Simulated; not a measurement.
Species: Ho2+. Configuration: [Kr] 4d10 4f11 5s2 5p5.5 5f0.5 (fractional occupations, a model configuration).

Method: scalar-relativistic Kohn-Sham, LDA (Slater exchange, Perdew-Zunger correlation), spin-polarised, spherical densities, finite nucleus; open shells are filled with parallel spins first (spin-orbit coupling, left out, can overturn this in heavy ions); Fermi nuclear charge, rms radius 5.2022 fm; computed with a radial shooting solver on a logarithmic mesh with Libxc functionals.

Energy parts (eV):
total: -343021.03
kinetic: 370810.47
electron-nucleus: -839577.05
Hartree: 132867.21
exchange-correlation: -7121.66

Orbitals (lengths in bohr, moments of r in powers of bohr; r(max) is where P^2 peaks):
orbital  occ.  eigenvalue (eV)   r(max)
1s up       1        -55456.16  0.01313
1s down     1        -55456.12  0.01313
2s up       1        -9293.094  0.07468
2s down     1        -9293.017  0.07468
2p up       3        -8239.887  0.06062
2p down     3        -8239.816  0.06062
3s up       1        -2089.900   0.2115
3s down     1        -2088.636   0.2114
3p up       3        -1767.925   0.2079
3p down     3        -1766.667   0.2078
3d up       5        -1358.022   0.1695
3d down     5        -1357.035   0.1695
4s up       1        -428.2813   0.4839
4s down     1        -425.6949   0.4839
4p up       3        -322.2566   0.5056
4p down     3        -319.7061   0.5056
4d up       5        -178.9180   0.5230
4d down     5        -176.4136   0.5230
4f up       7         -23.1389   0.5228
4f down     4         -20.8751   0.5239
5s up       1         -70.1228    1.131
5s down     1         -68.5721    1.134
5p up       3         -45.1042    1.289
5p down   2.5         -43.8576    1.297
5f up     0.5          -5.6287    5.742
5f down     0          -5.1952    5.858

The highest occupied level is 5f up at -5.629 eV. The electron density at the nucleus is 8.438e+05 e/bohr^3 (large components only). The density falls to 0.001 e/bohr^3 at r = 3.38 bohr. Summed over all electrons, <r^2> = 57.82 bohr^2, which gives a Langevin (diamagnetic) susceptibility term of -45.8 x 10^-6 cm^3/mol. The spin density at the nucleus is -1.033 e/bohr^3 (1s -0.255, 2s -0.768, 3s -7.711, 4s 1.529, 5s 6.172).

The run behind this needed 0.29 s (wall time) on one thread (processor not recorded).
